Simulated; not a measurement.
Reactions of FH6NOSi2 (`O[SiH](F)N[SiH3]`).

Program: an electronic-structure code. Geometries: PBE0-D4/def2-TZVP. ΔE: electronic, gas phase. CBS: MP2 limit from def2 TZ/QZ plus the TZ coupled-cluster correction, frozen cores. This one scheme is used for every species. Functionals use def2-TZVPP. def2 core potentials past Kr. For Br, Ga, I outer-core shells are correlated without core-valence functions, which leaves a few kJ/mol of doubt a bond. Scalar relativity is left out up to krypton. Each species was taken in one conformer, which may not be the lowest.

| reaction | MP2/CBS(def2) (kcal/mol) | PBE0-D4 (kcal/mol) | HF/CBS(def2) (kcal/mol) |
| --- | --- | --- | --- |
| `O[SiH](F)N[SiH3]` + `COCS` → `COCS[SiH3]` + `N[SiH](O)F` | -1.9 | -2.7 | 2.2 |
| `O[SiH](F)N[SiH3]` + `C[SiH2]O` → `C[Si@H](O)[Si@H](O)F` + `N[SiH3]` | 26.2 | 20.9 | 29.1 |
| `O[SiH](F)N[SiH3]` + `NN[SiH3]` → `NN([SiH3])[SiH3]` + `N[SiH](O)F` | -0.9 | -0.1 | 1.1 |
| `O[SiH](F)N[SiH3]` + H₂S → `O[SiH](F)S` + `N[SiH3]` | 4.2 | 2.9 | 6.6 |
| `O[SiH](F)N[SiH3]` + `O[SiH2]F` → `O[SiH](F)O[SiH2]F` + `N[SiH3]` | -12.1 | -11.6 | -16.3 |
| `O[SiH](F)N[SiH3]` + `CC[SiH](Cl)Cl` → `O[SiH](F)[SiH](Cl)Cl` + `CCN[SiH3]` | 45.4 | 38.9 | 44.4 |
| `O[SiH](F)N[SiH3]` + HI → `O[SiH](F)I` + `N[SiH3]` | -2.9 | -2.4 | 0.8 |
| `O[SiH](F)N[SiH3]` + `[OH][Al]([O][SiH3])[O][SiH3]` → `[SiH3][O][Al]([O][SiH3])[O][SiH3]` + `N[SiH](O)F` | -13.1 | -12.6 | -17.5 |
| `O[SiH](F)N[SiH3]` + `O[Si]1(O)CO1` → `O[Si]1(O[SiH3])CO1` + `N[SiH](O)F` | -12.0 | -11.1 | -15.3 |
| `O[SiH](F)N[SiH3]` + `[OH][Ga]([Br])[Br]` → `[SiH3][O][Ga]([Br])[Br]` + `N[SiH](O)F` | -11.1 | -10.0 | -14.2 |

Problem. Give the CCSD(T)/CBS values in the same order. (An estimate is asked.)

Solution. Computed: -1.2, 24.8, -0.7, 4.9, -12.3, 43.0, -0.9, -13.2, -12.1, -11.0 kcal/mol.

Largest T1 diagnostic: 0.012, for `O[Si]1(O)CO1`.

Wall-clock times of runs on species here (2 to 16 atoms): PBE0-D4/def2-TZVPP single point (24 runs), 0.25 to 13 s each on 2 to 8 threads, plus one NVIDIA H100 GPU for 2 of the runs; PBE0-D4/def2-TZVP vibrational analysis (18 runs), 2.9 s to 5 min each on 2 to 8 threads, plus one NVIDIA H100 GPU for 3 of the runs. They ran on various AMD EPYC, Arm Neoverse and Intel Xeon processors (where recorded). Some hosts and some GPUs were shared, so the times are rough. The program was a development build.
